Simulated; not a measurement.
The numbers below are computed, except where a source is named.
Kinetic energies: the exact non-interacting value of the Kohn-Sham orbitals and orbital-free approximations, as 100 (|E| - |E exact|)/|E exact|, negative where the magnitude is too small. Species: Cr [Ar] 3d5 4s1; Fr4+ [Hg] 6p3; Ar11+ [He] 2s2 2p3. Code: a radial shooting solver on a logarithmic mesh with Libxc functionals. Model: non-relativistic Kohn-Sham, PBE, spin-polarised, spherical densities, point nucleus. Every spin shell is full or empty, so the densities are truly spherical. Functionals are evaluated on that one density, not self-consistently.

functional,Cr,Fr4+,Ar11+
exact (hartree),1043.36,22471.4,452.993
Thomas-Fermi,-6.70,-4.48,-8.21
von Weizsacker,-46.58,-65.58,-29.23
TF + vW,+46.72,+29.94,+62.56
TF + vW/9,-0.77,-0.65,-0.34
TF + vW/5,+3.98,+2.41,+5.95
LC94,-0.02,+0.04,+0.05
APBEK,+0.09,+0.06,+0.11
revAPBEK,+0.37,+0.19,+0.63
Perdew 92,-0.76,-0.65,-0.33
Thakkar,-0.38,-0.79,-0.05
Pearson,-1.36,-0.80,-2.58
LKT,+25.85,+15.44,+38.22
PG1,+20.64,+12.03,+32.05
DePristo-Kress,-0.08,-0.18,-0.45

Time and hardware: 3 timed runs behind this took 0.1 to 0.33 s of wall time each, on one thread (processor not recorded).
